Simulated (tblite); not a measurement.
Compound: C2H7NSi.
Numbering: `[CH3:1]/[N:2]=[CH:3]/[SiH3:4]` (hydrogens: H5, H6, H7 on C1; H8 on C3; H9, H10, H11 on Si4)

Computed with GFN2-xTB (tblite), gas phase: Langevin dynamics at 200 K from the optimised GFN2-xTB geometry, time step 0.5 fs, friction 0.01 fs⁻¹, 2000 steps. The instantaneous temperature is 2·E(kin)/(3Nk) with all 3N coordinates.

```json
{"t (fs)": "0", "T (K)": "176", "E(pot) above start (eV)": "0.000", "C1–N2 (Å)": "1.428", "N2=C3 (Å)": "1.257", "C3–Si4 (Å)": "1.887", "C1–H5 (Å)": "1.091"}
{"t (fs)": "25", "T (K)": "125", "E(pot) above start (eV)": "0.169", "C1–N2 (Å)": "1.424", "N2=C3 (Å)": "1.253", "C3–Si4 (Å)": "1.916", "C1–H5 (Å)": "1.057"}
{"t (fs)": "50", "T (K)": "180", "E(pot) above start (eV)": "0.156", "C1–N2 (Å)": "1.438", "N2=C3 (Å)": "1.249", "C3–Si4 (Å)": "1.876", "C1–H5 (Å)": "1.079"}
{"t (fs)": "75", "T (K)": "186", "E(pot) above start (eV)": "0.179", "C1–N2 (Å)": "1.418", "N2=C3 (Å)": "1.267", "C3–Si4 (Å)": "1.878", "C1–H5 (Å)": "1.093"}
{"t (fs)": "100", "T (K)": "166", "E(pot) above start (eV)": "0.164", "C1–N2 (Å)": "1.413", "N2=C3 (Å)": "1.248", "C3–Si4 (Å)": "1.903", "C1–H5 (Å)": "1.085"}
{"t (fs)": "125", "T (K)": "162", "E(pot) above start (eV)": "0.182", "C1–N2 (Å)": "1.453", "N2=C3 (Å)": "1.256", "C3–Si4 (Å)": "1.924", "C1–H5 (Å)": "1.094"}
{"t (fs)": "150", "T (K)": "134", "E(pot) above start (eV)": "0.220", "C1–N2 (Å)": "1.464", "N2=C3 (Å)": "1.262", "C3–Si4 (Å)": "1.887", "C1–H5 (Å)": "1.099"}
{"t (fs)": "175", "T (K)": "158", "E(pot) above start (eV)": "0.166", "C1–N2 (Å)": "1.446", "N2=C3 (Å)": "1.263", "C3–Si4 (Å)": "1.857", "C1–H5 (Å)": "1.072"}
{"t (fs)": "200", "T (K)": "133", "E(pot) above start (eV)": "0.279", "C1–N2 (Å)": "1.397", "N2=C3 (Å)": "1.262", "C3–Si4 (Å)": "1.995", "C1–H5 (Å)": "1.114"}
{"t (fs)": "225", "T (K)": "199", "E(pot) above start (eV)": "0.180", "C1–N2 (Å)": "1.414", "N2=C3 (Å)": "1.255", "C3–Si4 (Å)": "1.870", "C1–H5 (Å)": "1.121"}
{"t (fs)": "250", "T (K)": "180", "E(pot) above start (eV)": "0.213", "C1–N2 (Å)": "1.442", "N2=C3 (Å)": "1.267", "C3–Si4 (Å)": "1.868", "C1–H5 (Å)": "1.075"}
{"t (fs)": "275", "T (K)": "161", "E(pot) above start (eV)": "0.249", "C1–N2 (Å)": "1.456", "N2=C3 (Å)": "1.261", "C3–Si4 (Å)": "1.940", "C1–H5 (Å)": "1.059"}
{"t (fs)": "300", "T (K)": "210", "E(pot) above start (eV)": "0.233", "C1–N2 (Å)": "1.412", "N2=C3 (Å)": "1.247", "C3–Si4 (Å)": "1.935", "C1–H5 (Å)": "1.109"}
{"t (fs)": "325", "T (K)": "217", "E(pot) above start (eV)": "0.165", "C1–N2 (Å)": "1.412", "N2=C3 (Å)": "1.264", "C3–Si4 (Å)": "1.897", "C1–H5 (Å)": "1.130"}
{"t (fs)": "350", "T (K)": "134", "E(pot) above start (eV)": "0.151", "C1–N2 (Å)": "1.447", "N2=C3 (Å)": "1.275", "C3–Si4 (Å)": "1.865", "C1–H5 (Å)": "1.088"}
{"t (fs)": "375", "T (K)": "126", "E(pot) above start (eV)": "0.117", "C1–N2 (Å)": "1.460", "N2=C3 (Å)": "1.260", "C3–Si4 (Å)": "1.935", "C1–H5 (Å)": "1.087"}
{"t (fs)": "400", "T (K)": "111", "E(pot) above start (eV)": "0.247", "C1–N2 (Å)": "1.412", "N2=C3 (Å)": "1.247", "C3–Si4 (Å)": "1.867", "C1–H5 (Å)": "1.123"}
{"t (fs)": "425", "T (K)": "188", "E(pot) above start (eV)": "0.179", "C1–N2 (Å)": "1.427", "N2=C3 (Å)": "1.251", "C3–Si4 (Å)": "1.955", "C1–H5 (Å)": "1.122"}
{"t (fs)": "450", "T (K)": "252", "E(pot) above start (eV)": "0.198", "C1–N2 (Å)": "1.412", "N2=C3 (Å)": "1.258", "C3–Si4 (Å)": "1.846", "C1–H5 (Å)": "1.048"}
{"t (fs)": "475", "T (K)": "282", "E(pot) above start (eV)": "0.224", "C1–N2 (Å)": "1.479", "N2=C3 (Å)": "1.275", "C3–Si4 (Å)": "1.887", "C1–H5 (Å)": "1.041"}
{"t (fs)": "500", "T (K)": "197", "E(pot) above start (eV)": "0.265", "C1–N2 (Å)": "1.470", "N2=C3 (Å)": "1.258", "C3–Si4 (Å)": "1.893", "C1–H5 (Å)": "1.119"}
{"t (fs)": "525", "T (K)": "232", "E(pot) above start (eV)": "0.220", "C1–N2 (Å)": "1.406", "N2=C3 (Å)": "1.252", "C3–Si4 (Å)": "1.904", "C1–H5 (Å)": "1.143"}
{"t (fs)": "550", "T (K)": "236", "E(pot) above start (eV)": "0.186", "C1–N2 (Å)": "1.387", "N2=C3 (Å)": "1.246", "C3–Si4 (Å)": "1.901", "C1–H5 (Å)": "1.116"}
{"t (fs)": "575", "T (K)": "314", "E(pot) above start (eV)": "0.143", "C1–N2 (Å)": "1.436", "N2=C3 (Å)": "1.261", "C3–Si4 (Å)": "1.907", "C1–H5 (Å)": "1.068"}
{"t (fs)": "600", "T (K)": "184", "E(pot) above start (eV)": "0.210", "C1–N2 (Å)": "1.463", "N2=C3 (Å)": "1.268", "C3–Si4 (Å)": "1.885", "C1–H5 (Å)": "1.059"}
{"t (fs)": "625", "T (K)": "308", "E(pot) above start (eV)": "0.208", "C1–N2 (Å)": "1.418", "N2=C3 (Å)": "1.269", "C3–Si4 (Å)": "1.890", "C1–H5 (Å)": "1.114"}
{"t (fs)": "650", "T (K)": "205", "E(pot) above start (eV)": "0.386", "C1–N2 (Å)": "1.406", "N2=C3 (Å)": "1.261", "C3–Si4 (Å)": "1.895", "C1–H5 (Å)": "1.129"}
{"t (fs)": "675", "T (K)": "245", "E(pot) above start (eV)": "0.162", "C1–N2 (Å)": "1.433", "N2=C3 (Å)": "1.251", "C3–Si4 (Å)": "1.888", "C1–H5 (Å)": "1.094"}
{"t (fs)": "700", "T (K)": "135", "E(pot) above start (eV)": "0.268", "C1–N2 (Å)": "1.441", "N2=C3 (Å)": "1.269", "C3–Si4 (Å)": "1.893", "C1–H5 (Å)": "1.075"}
{"t (fs)": "725", "T (K)": "211", "E(pot) above start (eV)": "0.226", "C1–N2 (Å)": "1.431", "N2=C3 (Å)": "1.269", "C3–Si4 (Å)": "1.886", "C1–H5 (Å)": "1.100"}
{"t (fs)": "750", "T (K)": "230", "E(pot) above start (eV)": "0.193", "C1–N2 (Å)": "1.396", "N2=C3 (Å)": "1.248", "C3–Si4 (Å)": "1.884", "C1–H5 (Å)": "1.109"}
{"t (fs)": "775", "T (K)": "188", "E(pot) above start (eV)": "0.217", "C1–N2 (Å)": "1.430", "N2=C3 (Å)": "1.234", "C3–Si4 (Å)": "1.942", "C1–H5 (Å)": "1.103"}
{"t (fs)": "800", "T (K)": "162", "E(pot) above start (eV)": "0.293", "C1–N2 (Å)": "1.441", "N2=C3 (Å)": "1.274", "C3–Si4 (Å)": "1.852", "C1–H5 (Å)": "1.074"}
{"t (fs)": "825", "T (K)": "161", "E(pot) above start (eV)": "0.268", "C1–N2 (Å)": "1.446", "N2=C3 (Å)": "1.295", "C3–Si4 (Å)": "1.893", "C1–H5 (Å)": "1.088"}
{"t (fs)": "850", "T (K)": "329", "E(pot) above start (eV)": "0.129", "C1–N2 (Å)": "1.464", "N2=C3 (Å)": "1.239", "C3–Si4 (Å)": "1.907", "C1–H5 (Å)": "1.106"}
{"t (fs)": "875", "T (K)": "196", "E(pot) above start (eV)": "0.329", "C1–N2 (Å)": "1.399", "N2=C3 (Å)": "1.240", "C3–Si4 (Å)": "1.901", "C1–H5 (Å)": "1.107"}
{"t (fs)": "900", "T (K)": "218", "E(pot) above start (eV)": "0.282", "C1–N2 (Å)": "1.400", "N2=C3 (Å)": "1.286", "C3–Si4 (Å)": "1.934", "C1–H5 (Å)": "1.111"}
{"t (fs)": "925", "T (K)": "207", "E(pot) above start (eV)": "0.252", "C1–N2 (Å)": "1.414", "N2=C3 (Å)": "1.251", "C3–Si4 (Å)": "1.849", "C1–H5 (Å)": "1.098"}
{"t (fs)": "950", "T (K)": "204", "E(pot) above start (eV)": "0.222", "C1–N2 (Å)": "1.432", "N2=C3 (Å)": "1.240", "C3–Si4 (Å)": "1.936", "C1–H5 (Å)": "1.080"}
{"t (fs)": "975", "T (K)": "247", "E(pot) above start (eV)": "0.160", "C1–N2 (Å)": "1.446", "N2=C3 (Å)": "1.274", "C3–Si4 (Å)": "1.888", "C1–H5 (Å)": "1.092"}
{"t (fs)": "1000", "T (K)": "257", "E(pot) above start (eV)": "0.176", "C1–N2 (Å)": "1.440", "N2=C3 (Å)": "1.257", "C3–Si4 (Å)": "1.867", "C1–H5 (Å)": "1.094"}
```

Q: From 500 fs on, how do temperature and potential energy compare with equipartition?

A: The mean temperature of these 21 frames is 222 K against the target 200 K, and the mean potential energy 0.23 eV against 27 × kT/2 = 0.23 eV for 27 classical harmonic modes. For 11 atoms in a canonical ensemble the temperature itself scatters by T·√(2/(3N)) = 49 K; here its standard deviation is 49 K. The whole run lasts only 10 friction times of 100 fs, so these averages carry a wide statistical error.

Q: What are the kinetic and total energies of the listed frame with the highest potential energy?

A: The one at 650 fs, 0.386 eV above the start. Its kinetic energy is 3NkT/2 = 0.291 eV at 205 K, so the sum is 0.68 eV; over the listed frames the sum runs from 0.25 to 0.68 eV, since the thermostat adds and removes energy.

Q: How much do the listed bonds fluctuate from 500 fs on?

A: 
```csv
bond,at the start (Å),mean (Å),standard deviation (Å)
C1–N2,1.428,1.428,0.023
N2=C3,1.257,1.259,0.015
C3–Si4,1.887,1.895,0.023
C1–H5,1.091,1.099,0.020
```

The motion is classical and holds no zero-point motion.

What follows is the cost of the whole dynamics run. Hardware: an Arm Neoverse V1 with one thread (shared host). Cost: 6.8 s of wall time, 0.18 GiB resident at most.
